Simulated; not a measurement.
Consider the substitution at a C–C bond: `C=CCOCF` + `[NH2][GeH2][F]` → `C=C[NH][GeH2][F]` + `COCF`.

Isolated molecules relaxed with PBE0-D4/def2-TZVP; ΔE leaves out vibrations. CBS: MP2 limit from def2 TZ/QZ plus the TZ coupled-cluster correction, frozen cores. DFT in def2-TZVPP. B3LYP here is the variant with VWN-RPA as its local correlation; programs differ in this. For Ge outer-core shells are correlated without core-valence functions, which leaves a few kJ/mol of doubt a bond. Scalar relativity is left out up to krypton. Each species was taken in one conformer, which may not be the lowest.

```
             level  ΔE (kJ/mol)  difference from CCSD(T)/CBS
           PBE0-D4          8.3                         -9.0
          B3LYP-D4          7.3                        -10.0
           ωB97M-V         14.4                         -2.9
               PBE          6.1                        -11.2
            r2SCAN          7.8                         -9.5
              PBE0          9.0                         -8.3
             B3LYP          8.7                         -8.6
     HF/def2-TZVPP         15.5                         -1.8
    MP2/def2-TZVPP         14.5                         -2.8
SCS-MP2/def2-TZVPP         14.9                         -2.4
   CCSD/def2-TZVPP         16.8                         -0.5
CCSD(T)/def2-TZVPP         16.0                         -1.3
    MP2/def2-QZVPP         15.2                         -2.1
      HF/CBS(def2)         15.3                         -2.0
     MP2/CBS(def2)         15.9                         -1.4
    CCSD/CBS(def2)         18.2                          0.9
       CCSD(T)/CBS         17.3                            0
```

Largest T1 diagnostic among the species: 0.012.

CCSD(T)/CBS has its own doubt, a few kJ/mol and more with outer-core shells, so smaller differences from it don't rank the levels.

Wall times of runs on species here (7 to 13 atoms): PBE0-D4/def2-TZVPP single point (4 runs), 1.4 to 3.7 s each on 2 to 4 threads; CCSD(T)/def2-QZVPP single point, 8 s on one NVIDIA H100 GPU, with 2 threads; PBE0-D4/def2-TZVP relaxation (4 runs), 11 to 64 s each on 2 to 4 threads; CCSD(T)/def2-TZVPP single point (4 runs), 4.3 s to 7.5 min each on 2 to 4 threads, plus one NVIDIA H100 GPU for one of the runs. They ran on AMD EPYC 7R13 or Arm Neoverse V1. The hosts and some GPUs were shared, so the times are rough. The program was a development build.
